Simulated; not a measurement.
Program: an electronic-structure code. Geometries: PBE0-D4/def2-TZVP. ΔE: electronic, gas phase. CCSD(T)/CBS is the MP2 limit (def2-TZVPP, def2-QZVPP) plus CCSD(T) − MP2 in def2-TZVPP, frozen cores. This one scheme is used for every species. Functionals use def2-TZVPP. def2 core potentials past Kr. For Ga, I outer-core shells are correlated without core-valence functions, which leaves a few kJ/mol of doubt a bond. Scalar relativity is left out up to krypton. Each species was taken in one conformer, which may not be the lowest.

Reaction (formal exchange of groups at a Ga–C bond): `F[CH2][GaH][I]` + `C1CO1` → `[I][GaH][CH]1CO1` + fluoromethane

| level | ΔE (kJ/mol) |
| --- | --- |
| PBE0 | -5.9 |
| SCS-MP2/def2-QZVPP | -15.0 |

Q: What does CCSD(T)/CBS give? (Best estimate.)

A: The calculation gave: -13.8 kJ/mol. The listed levels differ from it by 7.9, -1.2 kJ/mol.

Largest T1 diagnostic among the species: 0.012.

Leaving LDA and LC-ωPBE aside and taking each functional with its dispersion term where it has one, the values, not all of them listed here, spread over 3.3 kJ/mol, from PBE-QIDH to CAM-B3LYP-D4. LDA lies −3.1 kJ/mol from PBE without D4. In def2-TZVPP, CCSD(T) changes the Hartree–Fock value by −10.1 kJ/mol (the triples alone add −2.1 kJ/mol) and MP2 changes it by −14.0 kJ/mol. The D4 term adds −6.3 kJ/mol with B3LYP and −3.5 kJ/mol with PBE0; it sums over pairs of atoms, weighted by their polarisabilities, and B3LYP, whose exchange is more repulsive, gets the larger term.

CCSD(T)/CBS has its own doubt, a few kJ/mol and more with outer-core shells, so smaller differences from it don't rank the levels.

B3LYP here is the variant with VWN-RPA as its local correlation; programs differ in this.

Wall times of runs on species here (5 to 9 atoms): PBE0-D4/def2-TZVPP single point (4 runs), 0.55 to 4.4 s each on 2 to 4 threads; LC-wPBE/def2-TZVPP single point (2 runs), 2.1 to 3.7 s each on 4 threads; CCSD(T)/def2-QZVPP single point, 16 s on 2 threads; CCSD(T)/def2-TZVPP single point (4 runs), 1.5 s to 6.7 min each on 2 to 4 threads. The processor was Arm Neoverse V1 (where recorded). Some hosts were shared with other jobs. The program was a development build.
